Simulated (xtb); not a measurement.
xtb input (GFN2-xTB):

```bash
xtb mol.xyz --gfn 2 --ohess tight --chrg 0 --uhf 1
```
mol.xyz:
```
9

O      1.98023630    -0.13155390     0.44556229
C      0.69984134     0.06783752     0.10914212
C      0.05185529     1.06889745    -0.57162668
C     -1.31177602     0.72552021    -0.65321621
C     -1.46115386    -0.50606296    -0.10876426
O     -0.22905733    -0.86408609     0.44740022
H      2.01983674    -0.91870809     0.91477578
H     -2.12664773     1.27366061    -1.17371902
H     -2.23537452    -1.15671631     0.07591896
```

End of the output:

```
optimized geometry written to: xtbopt.xyz

           -------------------------------------------------
          | TOTAL ENERGY              -18.096186578426 Eh   |
          | TOTAL ENTHALPY            -18.030975878833 Eh   |
          | TOTAL FREE ENERGY         -18.064816603275 Eh   |
          | GRADIENT NORM               0.000140723050 Eh/α |
          | HOMO-LUMO GAP               3.935885966186 eV   |
           -------------------------------------------------

------------------------------------------------------------------------
------------------------------------------------------------------------
 total:
 SCF:
 ANC optimizer:
 analytical hessian:
```
